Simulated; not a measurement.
Species: Bk III. Configuration: [Rn] 5f7 7p2 (not the ground configuration). All-electron calculation, scalar-relativistic Kohn-Sham, PBE, spin-polarised, spherical densities, finite nucleus; open shells are filled with parallel spins first (spin-orbit coupling, left out, can overturn this in heavy ions); Fermi nuclear charge, rms radius 5.82 fm (estimated from 0.836 A^(1/3) + 0.57 fm). Program: a radial shooting solver on a logarithmic mesh with Libxc functionals. Some entries of the table are withheld. Estimate them.

orbital  occ.  eigenvalue (hartree)  <r^2> (bohr^2)
1s up       1             -4854.163       0.0002247
1s down     1             -4854.162       0.0002247
2s up       1             -927.4721        0.003333
2s down     1             -927.4708        0.003333
2p up       3             -755.9838        0.003069
2p down     3             -755.9824        0.003069
3s up       1             -238.9889         0.02136
3s down     1             -238.9540         0.02136
3p up       3             -191.9597         0.02340
3p down     3             -191.9228         0.02340
3d up       5             -154.3354         0.01958
3d down     5             -154.3064         0.01958
4s up       1             -63.57383         0.09741
4s down     1             -63.55145         0.09742
4p up       3             -48.23597          0.1153
4p down     3             -48.21743          0.1153
4d up       5             -33.92019          0.1250
4d down     5             -33.89945          0.1250
4f up       7             -19.17623          0.1203
4f down     7             -19.14287          0.1202
5s up       1             -15.33158          0.4045
5s down     1             -15.22267          0.4023
5p up       3             -10.47560          0.5180
5p down     3             -10.33516          0.5147
5d up       5              -5.65788          0.7013
5d down     5              -5.49136          0.6976
6s up       1              -3.07277             (1)
6s down     1              -2.92062             (2)
6p up       3                   (3)           2.785
6p down     3                   (4)           2.883
5f up       7              -1.24835           1.469
5f down     0              -1.08163           1.549
7p up       2              -0.52721           16.07

Answer. 
(1) 6s up <r^2> (bohr^2): 1.863
(2) 6s down <r^2> (bohr^2): 1.904
(3) 6p up eigenvalue (hartree): -1.85387
(4) 6p down eigenvalue (hartree): -1.74159

Timing: the calculation behind this took 0.33 s (wall time) on one thread (processor not recorded).
